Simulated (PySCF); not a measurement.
# Electric field gradients and quadrupole coupling constants

Ag(PF3)(CN), CAgF3NP (singlet state).
Geometry (PBE0-D3(BJ)/def2-SVP, Å), atoms numbered from 1 in this order:
```
atom  x, y, z in Å
Ag1   -0.013    0.038   -0.902
P2    -0.005   -0.062    1.428
F3    -1.106    0.742    2.210
F4     1.281    0.459    2.167
F5    -0.158   -1.466    2.120
C6    -0.002    0.123   -2.931
N7     0.002    0.166   -4.094
```

Field gradients from the PBE0/pcSseg-1 (def2-TZVP on Ag) density (PySCF, non-relativistic but for the core potentials past Kr), principal values in atomic units, ordered |Vxx| ≤ |Vyy| ≤ |Vzz|:

```csv
atom,Vxx,Vyy,Vzz
N7,0.5372,0.5375,-1.0747
```

Task: Find the asymmetry η = (Vxx − Vyy)/Vzz and the couplings χ = eQV/h (234.96 MHz × Q in barn × V in au), with Q(14N) = 0.02044 b.

Result: 
```
atom           environment  nucleus     η  χzz (MHz)  χxx (MHz)  χyy (MHz)
  N7  nitrogen bonded to C      14N  0.00      -5.16       2.58       2.58
```

The gradient is axial or nearly so (η below 0.05) at N7. 

Task: What is Vzz at N7 in SI units (1 au = 9.71736 × 10²¹ V/m²)?

Result: -1.0747 au = -10.444 × 10²¹ V/m².

Task: And the gradient at the other heavy atoms, for which no coupling is worked out here?

Result: 
```json
{"atom": "P2", "environment": "phosphorus bonded to Ag and 3 F", "Vzz (au)": "-1.596", "η": "0.00"}
{"atom": "F3", "environment": "fluorine bonded to P", "Vzz (au)": "1.905", "η": "0.11"}
{"atom": "F4", "environment": "fluorine bonded to P", "Vzz (au)": "1.904", "η": "0.11"}
{"atom": "F5", "environment": "fluorine bonded to P", "Vzz (au)": "1.906", "η": "0.10"}
{"atom": "C6", "environment": "carbon bonded to Ag and N", "Vzz (au)": "-0.486", "η": "0.00"}
```

Isolated species at its PBE0-D3(BJ)/def2-SVP geometry, gas phase. Atoms past krypton carry effective core potentials; spin–orbit coupling is left out. With a basis this small, the couplings can be 20 % off.

Timing: the PBE0/pcSseg-1 Ag:def2-TZVP NMR shielding run behind this (7 atoms in its input) took 10 s (wall time) on one thread (processor not recorded).
